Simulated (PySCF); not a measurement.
Someone meant to run BHANDHLYP/def2-SVP (PySCF) on C2H3ClSi, singlet, geometry from GFN2-xTB.

Input for PySCF:
```python
from pyscf import gto, scf, dft

mol = gto.M(
    atom='''
Si   -0.43517980   -0.50724299    0.49759953
Cl   -1.17150574    0.88867588   -0.76748157
C     1.40900812   -0.48127805    0.37387022
C     2.60739201   -0.45170414    0.28159656
H    -0.92137707   -1.82075858    0.08377788
H    -0.82551567   -0.15931994    1.86125154
H     3.65660675   -0.42811639    0.20296317
''',
    basis='def2-svp',
    verbose=4,
)

mf = dft.RKS(mol)
mf = mf.define_xc_('0.5*HF + 0.5*B88, LYP', xctype='GGA')
mf.kernel()
```

The log (banner, timings and long lists left out):

```
PySCF version 2.14.0

[INPUT] verbose = 4
[INPUT] num. atoms = 7
[INPUT] num. electrons = 46
[INPUT] charge = 0
[INPUT] spin (= nelec alpha-beta = 2S) = 0
[INPUT] symmetry False subgroup None
[INPUT] Mole.unit = angstrom
[INPUT] Symbol           X                Y                Z      unit          X                Y                Z       unit  Magmom
[INPUT]  1 Si    -0.435179800000  -0.507242990000   0.497599530000 AA   -0.822370636943  -0.958550329705   0.940326831412 Bohr   0.0
[INPUT]  2 Cl    -1.171505740000   0.888675880000  -0.767481570000 AA   -2.213825001956   1.679354026707  -1.450329972951 Bohr   0.0
[INPUT]  3 C      1.409008120000  -0.481278050000   0.373870220000 AA    2.662639454088  -0.909483704265   0.706512321931 Bohr   0.0
[INPUT]  4 C      2.607392010000  -0.451704140000   0.281596560000 AA    4.927256798279  -0.853597113932   0.532140376020 Bohr   0.0
[INPUT]  5 H     -0.921377070000  -1.820758580000   0.083777880000 AA   -1.741150319754  -3.440735055152   0.158317248497 Bohr   0.0
[INPUT]  6 H     -0.825515670000  -0.159319940000   1.861251540000 AA   -1.559998527837  -0.301071052782   3.517255659525 Bohr   0.0
[INPUT]  7 H      3.656606750000  -0.428116390000   0.202963170000 AA    6.909985302736  -0.809022726537   0.383544804674 Bohr   0.0

nuclear repulsion = 175.874480744518
number of shells = 37
number of NR pGTOs = 141
number of NR cGTOs = 79
basis = def2-svp
ecp = {}

******** <class 'pyscf.dft.rks.RKS'> ********
method = RKS
initial guess = minao
damping factor = 0
level_shift factor = 0
DIIS = <class 'pyscf.scf.diis.CDIIS'>
diis_start_cycle = 1
diis_space = 8
diis_damp = 0
SCF conv_tol = 1e-09
SCF conv_tol_grad = None
SCF max_cycles = 50
direct_scf = True
direct_scf_tol = 1e-13
XC library pyscf.dft.libxc version 7.1.2
    S. Lehtola, C. Steigemann, M. J. T. Oliveira, and M. A. L. Marques,  SoftwareX 7, 1–5 (2018)
XC functionals = LDA,VWN
    P. A. M. Dirac,  Math. Proc. Cambridge Philos. Soc. 26, 376 (1930)
    F. Bloch,  Z. Phys. 57, 545 (1929)
    S. H. Vosko, L. Wilk, and M. Nusair,  Can. J. Phys. 58, 1200 (1980)
radial grids:
    Treutler-Ahlrichs [JCP 102, 346 (1995); DOI:10.1063/1.469408] (M4) radial grids

becke partition: Becke, JCP 88, 2547 (1988); DOI:10.1063/1.454033
pruning grids: <function nwchem_prune>
grids dens level: 3
symmetrized grids: False
atomic radii adjust function: <function treutler_atomic_radii_adjust>
small_rho_cutoff = 0
Set gradient conv threshold to 3.16228e-05
Initial guess from minao.
tot grids = 95720
init E= -797.975394233636
  HOMO = -0.0776369078726772  LUMO = 0.103283411122179  gap/eV = 4.92309
cycle= 1 E= -797.847275443137  delta_E= 0.128  |g|= 0.675  |ddm|= 4.27
  HOMO = -0.130065548268102  LUMO = 0.0395742855322951  gap/eV = 4.61614
cycle= 2 E= -797.835751457432  delta_E= 0.0115  |g|= 0.604  |ddm|= 2.11
  HOMO = -0.100165435588178  LUMO = 0.0744236695260074  gap/eV = 4.75081
cycle= 3 E= -797.915629595683  delta_E= -0.0799  |g|= 0.206  |ddm|= 1.22
  HOMO = -0.106474706699824  LUMO = 0.0796372640412057  gap/eV = 5.06436
cycle= 4 E= -797.921743453105  delta_E= -0.00611  |g|= 0.14  |ddm|= 0.337
  HOMO = -0.110359778748058  LUMO = 0.0772354981512984  gap/eV = 5.10473
cycle= 5 E= -797.926998184267  delta_E= -0.00525  |g|= 0.0301  |ddm|= 0.166
  HOMO = -0.111098112519448  LUMO = 0.0751278812932501  gap/eV = 5.06747
cycle= 6 E= -797.927265257319  delta_E= -0.000267  |g|= 0.00615  |ddm|= 0.0491
  HOMO = -0.110864148409257  LUMO = 0.0754690200608557  gap/eV = 5.07038
cycle= 7 E= -797.927276161944  delta_E= -1.09e-05  |g|= 0.00113  |ddm|= 0.00919
  HOMO = -0.110815618218105  LUMO = 0.075532697396357  gap/eV = 5.07080
cycle= 8 E= -797.927276578432  delta_E= -4.16e-07  |g|= 0.000197  |ddm|= 0.00198
  HOMO = -0.110815895316082  LUMO = 0.0755394172496495  gap/eV = 5.07099
cycle= 9 E= -797.9272765926  delta_E= -1.42e-08  |g|= 2.69e-05  |ddm|= 0.000457
  HOMO = -0.110817478932424  LUMO = 0.0755376512528403  gap/eV = 5.07098
cycle= 10 E= -797.927276592752  delta_E= -1.52e-10  |g|= 1.73e-05  |ddm|= 7.25e-05
  HOMO = -0.110816544941681  LUMO = 0.0755388942442101  gap/eV = 5.07099
Extra cycle  E= -797.927276592588  delta_E= 1.64e-10  |g|= 2.85e-05  |ddm|= 6.35e-05
converged SCF energy = -797.927276592588
```

Q: What went wrong, and how is it mended?

A: The hybrid was given through define_xc_ with an HF term. The run ends without an error, but the exact-exchange term is dropped: -797.92728 Eh against -827.34636 Eh for the correct input. Mend: mf.xc = 'bhandhlyp'.
```diff
 mf = dft.RKS(mol)
-mf = mf.define_xc_('0.5*HF + 0.5*B88, LYP', xctype='GGA')
+mf.xc = 'bhandhlyp'
 mf.kernel()
```
